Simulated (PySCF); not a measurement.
Br2Ge, charge +2, singlet, at a GFN2-xTB geometry of the parent state (a state made from the parent by changing its charge); CAMB3LYP/pcseg-1 in PySCF.

The PySCF input:
```python
from pyscf import gto, scf, dft

mol = gto.M(
    atom='''
Ge    0.01682949    0.00687689    1.03311619
Br    1.00009172   -1.51961211   -0.47860423
Br   -1.01547868    1.51332467   -0.46595914
''',
    basis='pcseg-1',
    charge=2,
    verbose=5,
)

mf = dft.RKS(mol)
mf.xc = 'camb3lyp'
mf.kernel()
```

Output, abridged:

```
PySCF version 2.14.0

[INPUT] verbose = 5
[INPUT] max_memory = 4000
[INPUT] num. atoms = 3
[INPUT] num. electrons = 100
[INPUT] charge = 2
[INPUT] spin (= nelec alpha-beta = 2S) = 0
[INPUT] symmetry False subgroup None
[INPUT] Mole.unit = angstrom
[INPUT] Symbol           X                Y                Z      unit          X                Y                Z       unit  Magmom
[...]
[INPUT] ---------------- BASIS SET ----------------
[INPUT] l, kappa, [nprim/nctr], expnt,             c_1 c_2 ...
[INPUT] Br
[...]
                                17032.3           0.0140321    0    0    0    0
                                3875.89           0.06974    0    0    0    0
                                1094.78           0.243825    0    0    0    0
                                356.841            0.5    0    0    0    0
                                123.317           0.397752    0    0    0    0
                                235.689              0 -0.0793206    0    0    0
                                28.4876              0  0.5    0    0    0
                                12.879               0 0.367555    0    0    0
                                4.41844              0 0.0448874    0    0    0
                                3.50439              0    0  0.5    0    0
                                1.46525              0    0 0.21969    0    0
                                0.379819             0    0    0    1    0
                                0.138413             0    0    0    0    1
[...]
                                706.766           0.0236047    0    0    0
                                227.783           0.110651    0    0    0
                                85.2764           0.321818    0    0    0
                                34.5964            0.5    0    0    0
                                14.0102           0.282092    0    0    0
                                8.91769              0 0.288898    0    0
                                3.73358              0  0.5    0    0
                                1.57401              0 0.245944    0    0
                                0.550724             0    0    1    0
                                0.154474             0    0    0    1
[...]
                                49.4419           0.0780716    0
                                18.0878           0.264128    0
                                7.19405           0.485386    0
[...]
 -1.04780674e+00 -8.75124656e-01 -8.43632354e-01 -8.30699585e-01
 -8.04567255e-01 -7.91141459e-01 -6.62473308e-01 -5.22124443e-01
 -4.27267966e-01 -4.24466005e-01 -1.99875939e-01 -1.52437005e-01
 -1.46934645e-01 -1.35280323e-01 -1.28210287e-01 -8.20778122e-02
 -3.88689480e-02 -2.85577043e-02  2.00646641e-02  8.29208662e-02
  9.02183017e-02  9.34391393e-02  9.90020641e-02  1.04409638e-01
  1.27775270e-01  1.75542464e-01  1.82167053e-01  1.85576311e-01
  2.10455328e-01  2.32809062e-01  3.04011080e-01  3.25992400e-01
  3.57197547e-01  3.75332318e-01  3.87918781e-01  6.13987218e-01
  6.17446467e-01]
nelec by numeric integration = 99.99998411751034
E1 = -11365.223989007638  E2 = 3461.5473628007826  Ecoul = 3722.9032416097366  Exc = -261.35587880895406
cycle= 12 E= -7223.96783227836  delta_E= -3.51e-10  |g|= 7.99e-06  |ddm|= 5.99e-05
[...]
  mo_energy =
[-4.83300180e+02 -4.83300173e+02 -3.99294402e+02 -6.29862536e+01
 -6.29862531e+01 -5.68434869e+01 -5.68434859e+01 -5.68379051e+01
 -5.68379015e+01 -5.68378153e+01 -5.68378149e+01 -5.03715927e+01
 -4.49240620e+01 -4.49232430e+01 -4.49214835e+01 -9.24130042e+00
 -9.24129537e+00 -7.10396900e+00 -7.10396714e+00 -7.08453415e+00
 -7.08453350e+00 -7.08389788e+00 -7.08389619e+00 -6.86677798e+00
 -5.06300181e+00 -5.06147017e+00 -5.05634975e+00 -3.22109090e+00
 -3.22106090e+00 -3.21619561e+00 -3.21618475e+00 -3.21552594e+00
 -3.21550763e+00 -3.20026053e+00 -3.20025468e+00 -3.20024774e+00
 -3.20024136e+00 -1.88555557e+00 -1.88506839e+00 -1.88216304e+00
 -1.88112442e+00 -1.87945600e+00 -1.33339620e+00 -1.30944599e+00
 -1.04780536e+00 -8.75125124e-01 -8.43632857e-01 -8.30700611e-01
 -8.04568523e-01 -7.91142857e-01 -6.62472859e-01 -5.22122442e-01
 -4.27266758e-01 -4.24464594e-01 -1.99874896e-01 -1.52435929e-01
 -1.46933607e-01 -1.35278716e-01 -1.28209539e-01 -8.20758822e-02
 -3.88683539e-02 -2.85555754e-02  2.00647276e-02  8.29193300e-02
  9.02172196e-02  9.34376157e-02  9.90008877e-02  1.04408271e-01
  1.27775123e-01  1.75542265e-01  1.82166472e-01  1.85575595e-01
  2.10454552e-01  2.32808155e-01  3.04010829e-01  3.25991524e-01
  3.57196762e-01  3.75332116e-01  3.87917773e-01  6.13987000e-01
  6.17446453e-01]
nelec by numeric integration = 99.99998411751635
E1 = -11365.224041791796  E2 = 3461.5474155848883  Ecoul = 3722.9032980007432  Exc = -261.35588241585486
Extra cycle  E= -7223.96783227842  delta_E= -5.28e-11  |g|= 7.92e-06  |ddm|= 2.85e-05
converged SCF energy = -7223.96783227842
```
